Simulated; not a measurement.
Species: neutral thallium. Configuration: [Xe] 4f14 5d10 6p1 6d2 (not the ground configuration). All-electron calculation, Dirac Kohn-Sham, PBE, spin-unpolarised, spherical densities, finite nucleus; open shells fill j = l - 1/2 first; Fermi nuclear charge, rms radius 5.4759 fm. Program: a radial shooting solver on a logarithmic mesh with Libxc functionals.

Radial electron density D(r) = 4 pi r^2 rho(r):

r (bohr),D(r) (e/bohr)
0.0007346,7.586
0.000869,9.750
0.00102,12.33
0.001206,15.70
0.001427,19.88
0.001688,25.00
0.001997,31.20
0.002343,38.18
0.002772,46.71
0.003279,56.43
0.003879,67.15
0.004588,78.52
0.005428,89.95
0.00637,100.2
0.007535,109.2
0.008913,115.6
0.01054,118.4
0.01247,117.5
0.01464,113.7
0.01731,108.5
0.02048,105.0
0.02423,106.1
0.02866,113.9
0.03363,126.6
0.03979,141.3
0.04707,150.8
0.05568,149.5
0.06586,137.9
0.07729,124.9
0.09143,119.8
0.1082,127.8
0.1279,140.1
0.1513,140.0
0.179,120.1
0.2101,94.20
0.2485,79.98
0.294,85.27
0.3478,94.32
0.4114,88.60
0.4828,68.58
0.5711,45.52
0.6756,31.29
0.7991,25.70
0.9453,22.65
1.109,18.53
1.312,13.10
1.552,8.135
1.836,4.573
2.172,2.422
2.549,1.322
3.016,0.7622
3.567,0.5226
4.22,0.4316
4.992,0.3931
5.905,0.3518
6.929,0.2863
8.197,0.1939
9.697,0.1055
11.47,0.04583
13.57,0.01564
15.92,0.004290
18.84,0.0007916
22.28,0.0001004

D(r) has 4 maxima, at r = 0.0110, 0.0502, 0.140, 0.359 bohr, and minima at 0.0217, 0.0893, 0.255 bohr, inside which lie 2.04, 11.01, 29.99 electrons.

The run behind this took 0.22 s of wall time on one thread (processor not recorded).
